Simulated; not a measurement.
Species: Zr3+. Configuration: [Kr] 4d0.5 5p0.5 (fractional occupations, a model configuration).

Method: scalar-relativistic Kohn-Sham, PW91, spin-polarised, spherical densities, finite nucleus; open shells are filled with parallel spins first (spin-orbit coupling, left out, can overturn this in heavy ions); Fermi nuclear charge, rms radius 4.2694 fm; computed with a radial shooting solver on a logarithmic mesh with Libxc functionals.

Energy parts (hartree):
| part | energy |
|---|---|
| total | -3597.40028 |
| kinetic | 3698.89081 |
| electron-nucleus | -8620.34970 |
| Hartree | 1437.76880 |
| exchange-correlation | -113.71019 |

Orbitals (lengths in bohr, moments of r in powers of bohr; <r^-3> diverges for s and p1/2):
| orbital | occ. | eigenvalue (hartree) | <r^-3> | <r^4> |
|---|---|---|---|---|
| 1s up | 1 | -656.2685 | - | 8.871e-06 |
| 1s down | 1 | -656.2682 | - | 8.871e-06 |
| 2s up | 1 | -91.91417 | - | 0.001674 |
| 2s down | 1 | -91.91197 | - | 0.001674 |
| 2p up | 3 | -82.09813 | 2154 | 0.001201 |
| 2p down | 3 | -82.09630 | 2154 | 0.001201 |
| 3s up | 1 | -16.00052 | - | 0.09048 |
| 3s down | 1 | -15.99892 | - | 0.09045 |
| 3p up | 3 | -12.80243 | 346.6 | 0.1018 |
| 3p down | 3 | -12.80065 | 346.6 | 0.1018 |
| 3d up | 5 | -7.55174 | 45.11 | 0.1212 |
| 3d down | 5 | -7.54927 | 45.11 | 0.1210 |
| 4s up | 1 | -3.09887 | - | 3.957 |
| 4s down | 1 | -3.08323 | - | 3.924 |
| 4p up | 3 | -2.27207 | 47.56 | 6.389 |
| 4p down | 3 | -2.25384 | 47.91 | 6.326 |
| 4d up | 0.5 | -1.11896 | 3.631 | 24.46 |
| 4d down | 0 | -1.09570 | 3.677 | 23.72 |
| 5s up | 0 | -0.94885 | - | 122.7 |
| 5s down | 0 | -0.92057 | - | 111.7 |
| 5p up | 0.5 | -0.74811 | 8.358 | 221.1 |
| 4f up | 0 | -0.41082 | 0.05337 | 560.5 |

The highest occupied level is 5p up at -20.357 eV. The configuration is held as typed, so some empty levels lie below it. Spin moment in Bohr magnetons: 1. The electron density at the nucleus is 7.61e+04 e/bohr^3 (large components only). Summed over all electrons, <r^2> = 28.13 bohr^2, which gives a Langevin (diamagnetic) susceptibility term of -22.3 x 10^-6 cm^3/mol.

Run time: the calculation behind this needed 0.32 s (wall time) on one thread (processor not recorded).
